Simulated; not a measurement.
Input (B3LYP/def2-TZVPD):

Input:
```yaml
crystal:
  periodic: [false, false, false]
  atoms:
    - {symbol: F, position_ang: [-1.49152392, 1.04101960, -0.92024807]}
    - {symbol: C, position_ang: [-0.98825372, -0.01258050, -0.25927649]}
    - {symbol: F, position_ang: [-1.48961342, -1.12234965, -0.82256007]}
    - {symbol: F, position_ang: [-1.40504679, 0.04416596, 1.00556499]}
    - {symbol: C, position_ang: [0.54367755, -0.01654743, -0.37708732]}
    - {symbol: Cl, position_ang: [1.21719150, -1.45348295, 0.41590117]}
    - {symbol: Cl, position_ang: [1.21459454, 1.48719484, 0.28311342]}
    - {symbol: H, position_ang: [0.80275161, -0.06385786, -1.42987677]}
basis:
  gaussian:
    orbitals: def2-TZVPD
hamiltonian:
  xc: {name: B3LYP}
magnetization: {spin_polarized: true, initial_magnetization: 2}
```

End of the output:

```
integrals: 0.35 GiB planned
1582 factors; their error is unknown
mean field: 3.52 GiB planned
mean field evaluation 1: about -35281.4927 eV, gradient 3.7e1 eV
mean field evaluation 2: about -35276.9233 eV, gradient 5.0e1 eV
mean field evaluation 4: about -35285.9932 eV, gradient 1.8e0 eV
mean field evaluation 8: about -35286.0026 eV, gradient 7.3e-2 eV
mean field evaluation 16: about -35286.0549 eV, gradient 1.1e-3 eV
mean field evaluation 32: about -35285.5584 eV, gradient 6.9e0 eV
mean field evaluation 64: about -35285.9005 eV, gradient 8.5e-1 eV
mean field -35286.05493153 eV, -1296.7386009867 hartree, gradient 7.2e-6 eV, S^2 2.006552; 8 other end points of the search recorded, 0 dependent functions left out
reference -35286.05524482 eV, -1296.7386125000 hartree; 38, 36 occupied and 257, 259 virtual orbitals, 1582 factors
Total energy: -35286.05524482 eV, -1296.7386125000 hartree
```

This state (charge 0, triplet) is run at the relaxed geometry of the species with charge 0 and multiplicity 1, and is a spin state other than that species' own.
